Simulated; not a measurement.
# One step, two centres

1,2-elimination, with the central atom changed down its group and all else kept; in the first member these bonds form or tighten: C–H; these break or loosen: B–C, H–O.

Gas-phase electronic energies, without zero-point energy, by CCSD(T) at an estimated basis limit (MP2 extrapolated from triple and quadruple zeta, plus CCSD(T) − MP2 in triple zeta); the program, def2-TZVPP and QZVPP, frozen cores, on PBE0-D4/def2-TZVP structures. Extrapolation: Hartree–Fock as exp(−7.88 √X), correlation as X^−2.97. All energies, in kJ/mol, count from the reactant; the end structure is reached by relaxing down from the saddle. Brackets give SMILES, or, where every atom is bracketed, only which atoms are joined. Steps whose reference was doubtful or whose search ended elsewhere are left out.

| reactants | products | saddle | end structure | saddle by PBE-D4/TZ |
| --- | --- | --- | --- | --- |
| C₂H₇BO ([CH3][CH2][BH][OH]) | BHO ([BH][O]) + C₂H₆ (CC) | 260.4 | 37.8 | 224.0 |
| C₂H₇AlO ([CH3][CH2][AlH][OH]) | AlHO ([O][AlH]) + C₂H₆ (CC) | ? | 204.1 | 235.0 |

(1) What is the height of the saddle for C₂H₇AlO ([CH3][CH2][AlH][OH])? (Judge from chemistry; the value comes from the calculation.)

(2) How do the PBE-D4 saddles lie against the coupled-cluster estimate?

No T1 diagnostic of these runs exceeds 0.021.

For scale, one of the runs: CCSD(T)/def2-TZVPP, 233 basis functions, launched by `dft run in.yaml --threads 4 --pin off --events-out ev --progress --plain --max-ram 9574MiB`. Time: 98 s of wall clock on 4 CPU threads of an AMD EPYC; the host was shared. Peak host memory: 4.1 GiB.

## Answers

(1) By the calculation: 274.0 kJ/mol relative to the reactant, the higher of the two.

(2) Both lower, by 36.4 to 39.0 kJ/mol.
